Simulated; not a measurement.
niobium atom (Nb), sextet (core potentials on Nb).

Input for the program:
Input:
```yaml
crystal:
  periodic: [false, false, false]
  atoms:
    - {symbol: Nb, position_ang: [0.00000000, 0.00000000, 0.00000000]}
basis:
  gaussian:
    orbitals: def2-SVP
hamiltonian:
  xc: pbe0
magnetization: {spin_polarized: true, initial_magnetization: 5}
```

What <S^2> does PBE0/def2-SVP give?

8.751

What number of basis functions does PBE0/def2-SVP give?

31

What is the computed total energy (PBE0/def2-SVP)?

-56.8039 Eh
